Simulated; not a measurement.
Consider the formal exchange of groups at a C–C bond: `BC(=C)CC` + SiH₄ → `BC(=C)C[SiH3]` + CH₄.

Program: an electronic-structure code. Geometries: PBE0-D4/def2-TZVP. ΔE: electronic, gas phase. CCSD(T)/CBS is the MP2 limit (def2-TZVPP, def2-QZVPP) plus CCSD(T) − MP2 in def2-TZVPP, frozen cores. This one scheme is used for every species. Functionals use def2-TZVPP. One conformer a species, not always the lowest.

| level | ΔE (eV) |
| --- | --- |
| PBE-D4 | -0.49 |
| ωB97X-V | -0.43 |
| ωB97M-V | -0.46 |
| B2PLYP | -0.44 |
| PBE0 | -0.45 |
| HF/def2-TZVPP | -0.34 |
| HF/def2-QZVPP | -0.34 |
| SCS-MP2/def2-QZVPP | -0.44 |

**Question.** What does CCSD(T)/CBS give? (An estimate is asked.)

**Answer.** Computed: -0.45 eV. The listed levels differ from it by -0.04, 0.02, -0.01, 0.01, 0.00, 0.11, 0.11, 0.01 eV.

Largest T1 diagnostic among the species: 0.011.

In def2-TZVPP, CCSD(T) changes the Hartree–Fock value by −0.09 eV (the triples alone add −0.02 eV) and MP2 changes it by −0.13 eV. The D4 term adds −0.05 eV with B3LYP and −0.03 eV with PBE0; it sums over pairs of atoms, weighted by their polarisabilities, and B3LYP, whose exchange is more repulsive, gets the larger term.

B3LYP here is the variant with VWN-RPA as its local correlation; programs differ in this.

CCSD(T)/CBS has its own doubt, a few kJ/mol and more with outer-core shells, so smaller differences from it don't rank the levels.

Wall times of runs on species here (5 to 14 atoms): PBE0-D4/def2-TZVPP single point (4 runs), 0.25 to 3.1 s each; wB97X-V/def2-TZVPP single point (4 runs), 0.75 to 8.5 s each; PBE0-D4/def2-TZVP vibrational analysis (3 runs), 1.7 s to 3.2 min each; CCSD(T)/def2-TZVPP single point (4 runs), 0.55 s to 3.5 min each. They ran on 2 to 4 threads of Arm Neoverse V1 or Intel Xeon 6975P-C (where recorded). Some hosts were shared, and the program was a development build.
